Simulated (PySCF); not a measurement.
Calculated NMR parameters of Cc1cccccc1=O

```
Formula                               : C8H8O
SMILES                                : Cc1cccccc1=O
InChI                                 : InChI=1S/C8H8O/c1-7-5-3-2-4-6-8(7)9/h2-6H,1H3
Point group of the computed structure : C1
Degrees of unsaturation               : 5
Carbon signals                        : 8
Proton signals                        : 6
```

Bonds (- single, = double, # triple, : aromatic): C1-C2, C2:C3, C3:C4, C4:C5, C5:C6, C6:C7, C7:C8, C8=O9, C8:C2. C1 carries H10, H11, H12; C3 carries H13; C4 carries H14; C5 carries H15; C6 carries H16; C7 carries H17.

Averaged over atoms made equivalent by symmetry, fast rotation or ring inversion, one computed conformer, relativity neglected, no solvent model. J couplings at B3LYP/pcJ-1 (without the spin–dipole term); shieldings: GIAO KT3/pcSseg-1; geometry: PBE0-D3(BJ)/def2-SVP; PySCF 2.14.0 with density-fitted response routines.

Referencing at the same level of theory: 1H (σ = 31.32 ppm) and 13C (σ = 182.31 ppm) vs TMS; 17O (σ = 329.03 ppm) vs H2O.

| carbon | δC, type | δH (multiplicity, J in Hz) | HMBC from (abs. J ≥ 3 Hz) | span of the C tensor (ppm) |
| --- | --- | --- | --- | --- |
| C1 | 27.3, CH3 | 2.17 (t, 1.5) | H13 | 31 |
| C2 | 153.1, C | – | H17, H14, H10/H11/H12 | 188 |
| C3 | 125.7, CH | 6.94 (m) | H15, H10/H11/H12 | 189 |
| C4 | 128.3, CH | 6.60 (m) | H16 | 197 |
| C5 | 126.8, CH | 6.55 (m) | H13, H17 | 199 |
| C6 | 126.2, CH | 6.67 (m) | H14 | 211 |
| C7 | 137.3, CH | 6.69 (m) | H15 | 159 |
| C8 | 169.8, C | – | H13, H16, H10/H11/H12 | 149 |

Other nuclei:
```json
{"atoms": "O9", "nucleus": "17O", "environment": "carbonyl oxygen", "δ (ppm)": "549.4", "σ (ppm)": "-220.4"}
```

Selected couplings (Hz, signed; the shortest-range and largest first, 30 at most; isotopes 13C, 1H): 1J(C7,H17) 166.1, 1J(C5,H15) 166.0, 1J(C4,H14) 164.1, 1J(C6,H16) 162.0, 1J(C3,H13) 159.1, 1J(C1,H10) 136.1, 3J(H16,H17) 14.0, 3J(H14,H15) 12.2, 3J(H13,H14) 10.2, 3J(H15,H16) 9.4, 4J(H10,H13) -1.7.

1. Carbon types of the structure: 2 × C, 5 × CH, 1 × CH3, which accounts for all hydrogens.
2. δC 169.8: ring carbonyl carbon.
3. δC 153.1: unsaturated ring carbon.
4. δC 137.3, 128.3, 126.8, 126.2, 125.7: unsaturated ring CH.
5. δC 27.3: methyl carbon on an unsaturated ring; a saturated carbon with 1 carbon neighbour and no heteroatom attached.
6. δH 2.17: hydrogen on a methyl carbon on an unsaturated ring.

Splittings below 1 Hz are ignored in the labels, and close J values are merged. Unscaled 3J(H,H) at this level run about 10 % above measured values. Shifts are as computed, not scaled to solution data. Of 1211 compounds with measured shifts, 218 miss one by over three times the rms of a fit or turn the order of signals round; such compounds aren't used in these exercises. Unscaled 17O shifts of doubly bonded oxygen tend to come out too high, by tens of ppm or more. Experimental scales use liquid or dissolved standards, which lie at an offset from isolated H2O (liquid H2O: subtract about 36 ppm).

Wall-clock times with 17 atoms in the input: KT3/pcSseg-1 NMR shielding, 47 s; B3LYP/pcJ-1 indirect spin-spin coupling, 85 s. They ran on one thread (processor not recorded). This isn't a like-for-like benchmark.
